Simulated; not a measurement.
Geometry optimisation, DFT LDA, scalar-relativistic, plane waves, PAW.

Input:

```yaml
crystal:
  lattice:
    - [7.67918, 0.0, 0.0]
    - [0.0, 7.67918, 0.0]
    - [0.0, 0.0, 20.219735]
  atoms:
    - { symbol: H, position: [0.40939201, 0.0, 0.04945663] }
    - { symbol: H, position: [0.09060797, 0.0, 0.04945663] }
    - { symbol: H, position: [0.90939198, 0.0, 0.04945663] }
    - { symbol: H, position: [0.59060795, 0.0, 0.04945663] }
    - { symbol: H, position: [0.40939201, 0.49999998, 0.04945663] }
    - { symbol: H, position: [0.09060797, 0.49999998, 0.04945663] }
    - { symbol: H, position: [0.90939198, 0.49999998, 0.04945663] }
    - { symbol: H, position: [0.59060795, 0.49999998, 0.04945663] }
    - { symbol: Si, position: [0.24999999, 0.0, 0.09226135] }
    - { symbol: Si, position: [0.74999997, 0.0, 0.09226135] }
    - { symbol: Si, position: [0.24999999, 0.49999998, 0.09226135] }
    - { symbol: Si, position: [0.74999997, 0.49999998, 0.09226135] }
    - { symbol: Si, position: [0.24999999, 0.24999999, 0.15939873] }
    - { symbol: Si, position: [0.74999997, 0.24999999, 0.15939873] }
    - { symbol: Si, position: [0.24999999, 0.74999997, 0.15939873] }
    - { symbol: Si, position: [0.74999997, 0.74999997, 0.15939873] }
    - { symbol: Si, position: [0.0, 0.24999999, 0.2265361] }
    - { symbol: Si, position: [0.49999998, 0.24999999, 0.2265361] }
    - { symbol: Si, position: [0.0, 0.74999997, 0.2265361] }
    - { symbol: Si, position: [0.49999998, 0.74999997, 0.2265361] }
    - { symbol: Si, position: [0.0, 0.0, 0.29367348] }
    - { symbol: Si, position: [0.49999998, 0.0, 0.29367348] }
    - { symbol: Si, position: [0.0, 0.49999998, 0.29367348] }
    - { symbol: Si, position: [0.49999998, 0.49999998, 0.29367348] }
    - { symbol: Si, position: [0.24999999, 0.09690689, 0.3558652] }
    - { symbol: Si, position: [0.74999997, 0.09690689, 0.3558652] }
    - { symbol: Si, position: [0.24999999, 0.40309309, 0.3558652] }
    - { symbol: Si, position: [0.74999997, 0.40309309, 0.3558652] }
    - { symbol: Cl, position: [0.74999997, -0.00124223, 0.45597707] }
    - { symbol: Cl, position: [0.24999999, 0.5012422, 0.45597707] }
    - { symbol: Cl, position: [0.74999997, 0.5012422, 0.45597707] }
    - { symbol: Br, position: [0.91666662, 0.66708071, 0.52521635] }
basis:
  ecutwfc: 420.0
kpoints:
  mp_grid: { grid: [2, 2, 1] }
hamiltonian:
  xc: lda
  pseudopotentials: { kind: paw, paw: { folder: soft_1 } }
scf:
  occupations: { method: gaussian, width: 0.02 }
  lower_state_search: "off"
relax:
  f_tol: 0.03
  max_steps: 60
  adjacent_minimum: "off"
  constraints: [{ sites: [0, 1, 2, 3, 4, 5, 6, 7, 8, 9, 10, 11] }]
output:
  write_density: true
  write_potential: true
  elf: true
  volumetric_format: npy
```

Launched with:

```bash
$ dft run input.yaml --threads 2 --pin off --max-ram 5120MiB --backend cpu --events-out ev --progress --plain --runs-dir out
```

Where does it end, and by what steps?

It converged. The force dipped under the threshold on the way, but the program's further checks kept it going. Limits of this set-up: coarse k mesh, thin slab, slab without dipole correction, PAW files made for another functional, a typed lattice constant that wasn't relaxed here. After 27 steps the energy has fallen by 4.794 eV; Br32 moved furthest, 3.90 Å. Parted: Cl31–Br32 (2.28 → 5.40 Å). Joined: Si25–Br32 (5.40 → 2.22 Å).

| step | energy less start (eV) | largest force component (eV/Å) | accepted |
| --- | --- | --- | --- |
| 0 | 0.0000 | 1.538 | yes |
| 1 | -0.8690 | 1.243 | yes |
| 2 | -1.1828 | 0.716 | yes |
| 3 | -1.3193 | 0.257 | yes |
| 4 | -1.3711 | 0.170 | yes |
| 5 | -1.3931 | 0.086 | yes |
| 6 | -1.4106 | 0.083 | yes |
| 7 | -1.4292 | 0.094 | yes |
| 8 | -1.4513 | 0.099 | yes |
| 9 | -1.4783 | 0.101 | yes |
| 10 | -1.5129 | 0.132 | yes |
| 11 | -1.5574 | 0.178 | yes |
| 12 | -1.6172 | 0.241 | yes |
| 13 | -1.6904 | 0.335 | yes |
| 14 | -1.8160 | 0.468 | yes |
| 15 | -2.0057 | 0.697 | yes |
| 16 | -2.2953 | 1.032 | yes |
| 17 | -2.6854 | 1.368 | yes |
| 18 | -3.1894 | 1.669 | yes |
| 19 | -3.8325 | 1.790 | yes |
| 20 | -4.3079 | 1.431 | yes |
| 21 | -4.5775 | 0.609 | yes |
| 22 | -4.6677 | 0.292 | yes |
| 23 | -4.7314 | 0.124 | yes |
| 24 | -4.7722 | 0.077 | yes |
| 25 | -4.7920 | 0.024 | yes |
| 26 | -4.7920 | 0.024 | yes |
| 27 | -4.7940 | 0.024 | yes |

```xyz
32
Lattice="7.6792 0.0000 0.0000 0.0000 7.6792 0.0000 0.0000 0.0000 20.2197" Properties=species:S:1:pos:R:3
H 3.144 0.000 1.000
H 0.696 0.000 1.000
H 6.983 0.000 1.000
H 4.535 0.000 1.000
H 3.144 3.840 1.000
H 0.696 3.840 1.000
H 6.983 3.840 1.000
H 4.535 3.840 1.000
Si 1.920 0.000 1.865
Si 5.759 0.000 1.865
Si 1.920 3.840 1.865
Si 5.759 3.840 1.865
Si 1.918 1.920 3.136
Si 5.758 1.920 3.135
Si 1.921 5.759 3.244
Si 5.760 5.759 3.245
Si -0.002 1.919 4.431
Si 3.839 1.920 4.430
Si 0.002 5.758 4.625
Si 3.841 5.758 4.625
Si 0.002 0.080 5.872
Si 3.845 0.080 5.871
Si 0.003 3.757 5.875
Si 3.841 3.758 5.876
Si 1.925 0.712 7.046
Si 5.764 0.714 7.054
Si 1.923 3.120 7.056
Si 5.763 3.124 7.053
Cl 5.753 0.046 8.996
Cl 1.919 3.781 9.000
Cl 5.756 3.791 8.996
Br 9.608 7.662 9.141
```

Whether the end is a true minimum wasn't checked by a vibrational analysis.

Run time: 7.8 min on 2 threads of Intel(R) Xeon(R) Platinum 8259CL CPU @ 2.50GHz (Skylake/Cascade Lake), with other jobs on the host, peak memory 1.6 GiB.
